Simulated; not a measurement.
The numbers below are computed, except where a source is named.
The lawrencium ion Lr3+, configuration [Rn] 5f13 7f1 (not the ground configuration). Code: a radial shooting solver on a logarithmic mesh with Libxc functionals. Model: scalar-relativistic Kohn-Sham, SCAN, spin-polarised, spherical densities, finite nucleus; open shells are filled with parallel spins first (spin-orbit coupling, left out, can overturn this in heavy ions); meta-GGA in the generalised Kohn-Sham scheme; Fermi nuclear charge, rms radius 5.95 fm (estimated from 0.836 A^(1/3) + 0.57 fm).

Normalised radial functions P(r) = r R(r), r in bohr:

r	6s down	5f up	5f down
0.000487	0.0668	0.0000	0.0000
0.000687	0.0820	0.0000	0.0000
0.000969	0.0993	0.0000	0.0000
0.001367	0.1180	0.0000	0.0000
0.001928	0.1365	0.0000	0.0000
0.002698	0.1513	0.0000	0.0000
0.003806	0.1580	0.0000	0.0000
0.005369	0.1482	0.0000	0.0000
0.007573	0.1119	0.0001	0.0001
0.01068	0.0404	0.0004	0.0004
0.01507	-0.0647	0.0013	0.0013
0.02125	-0.1763	0.0042	0.0042
0.02998	-0.2294	0.0129	0.0129
0.04229	-0.1397	0.0370	0.0370
0.05918	0.0981	0.0943	0.0941
0.08348	0.3115	0.2142	0.2137
0.1177	0.1750	0.4027	0.4017
0.1661	-0.2872	0.5811	0.5797
0.2343	-0.3839	0.5439	0.5425
0.3305	0.2527	0.1082	0.1077
0.4662	0.6119	-0.5916	-0.5905
0.6576	-0.1603	-1.0747	-1.0718
0.9276	-1.0386	-1.0390	-1.0378
1.298	-0.9929	-0.6926	-0.6945
1.831	-0.4450	-0.3286	-0.3317
2.583	-0.0955	-0.1055	-0.1068
3.643	-0.0078	-0.0195	-0.0197
5.139	-0.0002	-0.0016	-0.0016
7.249	0.0000	0.0000	0.0000
10.22	0.0000	0.0000	0.0000
14.42	0.0000	0.0000	0.0000
20.34	0.0000	0.0000	0.0000

6s down: eigenvalue -108.10 eV, 5 radial nodes at r = 0.0123, 0.0523, 0.135, 0.295, 0.625 bohr, <r> = 1.17 bohr, 90 % of the charge inside 1.65 bohr. 5f up: eigenvalue -51.318 eV, 1 radial node at r = 0.350 bohr, <r> = 0.950 bohr, 90 % of the charge inside 1.48 bohr. 5f down: eigenvalue -50.558 eV, 1 radial node at r = 0.350 bohr, <r> = 0.952 bohr, 90 % of the charge inside 1.49 bohr.

Cost: the run behind this needed 0.33 s (wall time) on one thread (processor not recorded).
